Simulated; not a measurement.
Wavefunction ladder for `BC1BOCO1`

Cartesian coordinates in Å:
```
B -1.023 0.925 1.418
C 0.024 0.559 0.361
B -0.592 0.158 -1.047
O 0.084 -0.925 -1.477
C 1.128 -1.225 -0.554
O 0.841 -0.582 0.645
H -1.626 1.948 1.275
H -1.265 0.201 2.336
H 0.640 1.455 0.131
H -1.451 0.658 -1.700
H 2.069 -0.869 -1.000
H 1.171 -2.303 -0.387
```

Total charge 0; spin multiplicity 1. The structure was optimised at the PBE0-D4/def2-TZVP level. Frozen core, restricted reference, the Gaussian-basis code of the program. CBS rows extrapolate triple and quadruple zeta; past MP2 they add the triple-zeta difference.

```csv
basis,HF (Eh),MP2 corr.,CCSD corr.,(T),CCSD(T) total
def2-TZVPP,?,-0.98820,?,-0.04164,?
def2-QZVPP,-278.45722,?,–,–,–
CBS(def2),?,-1.11233,-1.15125,as TZ,?
```

**Question.** Fill in the withheld values. (Best estimate.)

**Answer.** The program gave: def2-TZVPP HF (Eh): -278.44423; def2-TZVPP CCSD corr.: -1.02712; def2-TZVPP CCSD(T) total: -279.51299; def2-QZVPP MP2 corr.: -1.05951; CBS(def2) HF (Eh): -278.45900; CBS(def2) CCSD(T) total: -279.65189.

Wall times of runs on this molecule (12 atoms): PBE0-D4/def2-TZVPP single point, 3.1 s; MP2/def2-QZVPP single point, 31 s; PBE0-D4/def2-TZVP relaxation, 40 s; CCSD(T)/def2-TZVPP single point, 4.2 min. They ran on 4 threads of Arm Neoverse V1. The hosts were shared, and the program was a development build.
